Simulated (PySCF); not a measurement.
HNaO, singlet, at a GFN2-xTB geometry (such geometries of metal compounds can be far from the true shape); B3LYP/def2-SVP in PySCF.

This input is right and runs as meant.

The PySCF input:
```python
from pyscf import gto, scf, dft

mol = gto.M(
    atom='''
Na   -0.60708701   -0.34567032   -0.49916222
O     0.68596288    0.34473088    0.56471073
H     1.19025406    1.04452643    0.97309857
''',
    basis='def2-svp',
    verbose=4,
)

mf = dft.RKS(mol)
mf.xc = 'b3lyp'
mf.kernel()
```

It converges to -238.00793 Eh.

Edit:
```diff
     basis='def2-svp',
+    max_memory=4,
 )
```

Task: Predict the outcome of the edited job.

Result: max_memory was typed in GB, but PySCF reads MB. The program accepts it and gives the same energy as the correct input, -238.00793 Eh, so here the slip does no harm.

Edit:
```diff
     basis='def2-svp',
+    spin=1,
 )
```

Task: What happens when this is run?

Result: spin was given the multiplicity 2S+1, but PySCF reads 2S. The program stops before any SCF cycle: `RuntimeError: Electron number 20 and spin 1 are not consistent`.

Edit:
```diff
-O     0.68596288    0.34473088    0.56471073
+O     0.68596288    0.34473088
```

Task: What does the program do after this edit?

Result: The z coordinate of atom 2 was lost. The program stops before any SCF cycle: `ValueError: Coordinates error in O     0.68596288    0.34473088`.

Edit:
```diff
 ''',
-    basis='def2-svp',
+    basis='de2-svp',
 )
```

Task: What does the program do after this edit?

Result: The basis name is misspelt as de2-svp. The program stops before any SCF cycle: `pyscf.lib.exceptions.BasisNotFoundError: de2-svp`.
